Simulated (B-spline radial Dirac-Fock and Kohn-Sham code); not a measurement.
# Form factor and incoherent scattering function of Hs⁸⁶⁺

System: the Hs⁸⁶⁺ ion, configuration [Ar] 3d4 (predicted ground configuration).

The computed values come from a radial atomic solver: relativistic Hartree-Fock (Dirac-Fock) wave functions, averaged over the configuration. f₀ is the Fourier transform of the spherical electron density, S the Waller-Hartree incoherent function, and s = sin θ/λ. The electron scattering factor follows from the Mott-Bethe formula f_e = 0.023934 Å⁻¹·(Z − f₀)/s².

```
s (Å⁻¹)      f₀       S  f_e (Å)
      0  22.000   0.000        –
   0.05  21.996   0.003  823.363
    0.1  21.986   0.014  205.866
   0.15  21.968   0.031   91.515
    0.2  21.944   0.056   51.492
   0.25  21.912   0.087   32.967
    0.3  21.874   0.125   22.904
   0.35  21.829   0.169   16.836
    0.4  21.777   0.221   12.898
   0.45  21.718   0.278   10.198
    0.5  21.652   0.342    8.267
    0.6  21.502   0.489    5.751
    0.7  21.326   0.660    4.234
    0.8  21.126   0.853    3.249
    0.9  20.903   1.068    2.574
      1  20.657   1.301    2.090
    1.1  20.391   1.552    1.733
    1.2  20.105   1.820    1.461
    1.4  19.481   2.395    1.081
    1.6  18.797   3.013    0.834
    1.8  18.067   3.659    0.664
      2  17.303   4.322    0.543
    2.5  15.327   5.980    0.355
      3  13.394   7.551    0.252
    3.5  11.635   8.973    0.188
      4  10.125  10.230    0.146
      5   7.909  12.280    0.096
      6   6.571  13.830    0.067
```

f₀ starts at the number of electrons, 22, and has fallen to half at s ≈ 3.71 Å⁻¹. The sum of ⟨r²⟩ over the electrons is 0.1909 bohr². For an ion f_e diverges as s goes to zero, because of the net charge.
